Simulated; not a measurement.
Kinetic energies: the exact non-interacting value of the Kohn-Sham orbitals and orbital-free approximations, as 100 (|E| - |E exact|)/|E exact|, negative where the magnitude is too small. Species: Cu [Ar] 3d10 4s1; Lr2+ [Rn] 5f14 7s1; Ho57+ [Ne]; Mg [Ne] 3s2; H 1s1. Calculated with a radial shooting solver on a logarithmic mesh with Libxc functionals: non-relativistic Kohn-Sham, exchange-only PBE, spin-polarised, spherical densities, point nucleus. Every spin shell is full or empty, so the densities are truly spherical. Functionals are evaluated on that one density, not self-consistently.

functional,Cu,Lr2+,Ho57+,Mg,H
exact (hartree),1638.96,33555.7,8404.73,199.547,0.494320
Thomas-Fermi,-6.46,-4.24,-5.90,-7.94,-9.27
von Weizsacker,-50.06,-67.50,-44.79,-33.74,0.00
TF + vW,+43.48,+28.26,+49.31,+58.31,+90.73
TF + vW/9,-0.91,-0.63,+0.23,-0.58,+1.84
revAPBEK,+0.19,+0.18,+1.23,+0.62,+2.20
Perdew 92,-0.90,-0.62,+0.24,-0.57,+1.86
LKT,+23.63,+14.48,+28.44,+34.07,+61.30
PG1,+18.72,+11.26,+23.29,+27.82,+53.83
DePristo-Kress,-0.23,-0.19,+0.90,-0.13,+1.68
Ernzerhof,-0.52,-0.45,+1.04,+0.17,+5.39

Timing: 5 timed runs behind this needed 0.06 to 0.39 s of wall time each (median 0.14 s), on one thread (processor not recorded).
